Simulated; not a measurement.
Reactions of `OC(=CF)[SiH2]F`.

Isolated molecules relaxed with PBE0-D4/def2-TZVP; ΔE leaves out vibrations. CCSD(T)/CBS adds triple-zeta CCSD(T) − MP2 to the extrapolated MP2 energy (def2 sets, frozen cores). This one scheme is used for every species. Double bonds are as drawn, so ΔE can hold a change between cis and trans. DFT in def2-TZVPP. For Ge, Se outer-core shells are correlated without core-valence functions, which leaves a few kJ/mol of doubt a bond. Scalar relativity is left out up to krypton. One conformer a species, not always the lowest.

```csv
reaction,PBE-D4 (kcal/mol),ωB97M-V (kcal/mol),CCSD(T)/CBS(def2) (kcal/mol)
`O/C(=C\F)[SiH2]F` + `N[SiH](O)O` → `O[SiH](O)N[SiH2]F` + `O/C=C\F`,-16.8,-18.6,-18.4
`O/C(=C\F)[SiH2]F` + `C=C(S)S` → `C=C(S)S[SiH2]F` + `O/C=C\F`,-15.0,-14.5,-14.8
`O/C(=C\F)[SiH2]F` + `OC[SeH]` → `F[SiH2]OC[SeH]` + `O/C=C\F`,-22.7,-25.4,-25.8
`O/C(=C\F)[SiH2]F` + `OC#[C][GeH3]` → `F[SiH2]C#[C][GeH3]` + `OC(O)=CF`,-14.4,-16.7,-17.7
`O/C(=C\F)[SiH2]F` + `CN[SiH2]Cl` → `CN([SiH2]F)[SiH2]Cl` + `O/C=C\F`,-14.8,-16.6,-17.0
```

Largest T1 diagnostic: 0.013, for `O/C=C\F`.

Wall-clock times of runs on species here: PBE0-D4/def2-TZVP vibrational analysis (9 runs), 61 s to 9 min each. They ran on 2 to 4 threads of various AMD EPYC, Arm Neoverse and Intel Xeon processors (where recorded). Some shared hosts; development build.
